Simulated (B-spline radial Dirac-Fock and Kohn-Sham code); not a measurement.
**L1 emission of Ac²⁺**

System: actinium as Ac²⁺, configuration [Rn] 7s1.

Model: independent-particle rates on relativistic LDA orbitals of the hole state (multipoles up to L = 3, Coulomb Auger matrix elements, transition energies from Dirac-Fock). Program: a radial atomic solver.

```tsv
line	multipole	energy (eV)	width (meV)	share (%)
L1-L2	E1	770.2	0.274	0.0132
L1-L3	E1	3982.0	95.6	4.61
Lβ4 (L1-M2)	E1	15189.6	713	34.4
Lβ3 (L1-M3)	E1	15929.7	673	32.5
L1-M4	E2	16480.7	30.8	1.49
L1-M5	E2	16631.1	46.0	2.22
Lγ2 (L1-N2)	E1	18731.2	190	9.14
Lγ3 (L1-N3)	E1	18922.4	202	9.71
L1-N4	E2	19171.5	4.97	0.239
L1-N5	E2	19207.0	7.95	0.383
L1-O2	E1	19634.2	44.4	2.14
Lγ4 (L1-O3)	E1	19676.7	47.7	2.30
L1-O4	E2	19768.2	0.848	0.0409
L1-O5	E2	19774.4	1.37	0.0661
L1-P2	E1	19831.3	8.09	0.390
L1-P3	E1	19838.6	8.47	0.408
```

The listed lines hold 100.0 % of the radiative rate. The radiative width is 2.07 eV in the length form and 2.09 eV in the velocity form; the two differ because the transition energies are not eigenvalue differences of the potential that gave the orbitals.

Values without a named source are computed, but for edge energies of neutral atoms, which are taken from tables.
